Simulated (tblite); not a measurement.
C5H4F2.
Atom-mapped SMILES: `[CH:1]#[C:2]/[C:3](=[CH:4]/[F:5])[CH2:6][F:7]` (hydrogens: H8 on C1; H9 on C4; H10, H11 on C6)

The geometry is computed with GFN2-xTB (gas phase).

What internal coordinates does the optimisation give?

| bond | length (Å) | order |
| --- | --- | --- |
| C1≡C2 | 1.200 | triple |
| C2–C3 | 1.414 | single |
| C3=C4 | 1.332 | double |
| C4–F5 | 1.340 | single |
| C3–C6 | 1.507 | single |
| C6–F7 | 1.374 | single |
| C1–H8 | 1.049 | single |
| C4–H9 | 1.080 | single |
| C6–H10, C6–H11 | 1.096 | single |

Bonds in one row agree within 0.01 Å and their mean is given. Orders are formal, as drawn. A selection of angles:
| angle | degrees |
| --- | --- |
| C2–C1–H8 | 178.5 |
| C1–C2–C3 | 176.2 |
| C2–C3–C4 | 120.4 |
| C2–C3–C6 | 116.8 |
| C4–C3–C6 | 122.8 |
| C3–C4–F5 | 122.2 |
| C3–C4–H9 | 125.1 |
| F5–C4–H9 | 112.7 |
| C3–C6–F7 | 110.8 |
| C3–C6–H10 | 110.7 |
| F7–C6–H10 | 106.5 |
| H10–C6–H11 | 110.6 |

Torsions: C2–C3–C4–F5 180° (antiperiplanar); C2–C3–C6–F7 58° (synclinal). The mirror-image conformer, all signs reversed, is as good.

The C–C distances run from 1.200 Å (C1≡C2, drawn triple) to 1.507 Å (C3–C6, drawn single), a spread of 0.307 Å. Of the pairs four or more bonds apart, F5···H11 is among the closest relative to their van der Waals radii: 2.44 Å, 91 % of the sum of Bondi's values. The C–F distances run from 1.340 Å (C4–F5, drawn single) to 1.374 Å (C6–F7, drawn single), a spread of 0.034 Å.

Point group: C1 (no symmetry element, even within 0.4 Å). Its GFN2-xTB frequencies are all real (lowest 42 cm⁻¹). The numbers are those of one conformer.

Hardware: one thread, Arm Neoverse N1 (aarch64), no GPU, shared host with 64 logical CPUs at a one-minute load of 61. Cost: 0.24 s. These figures are those of the optimisation.
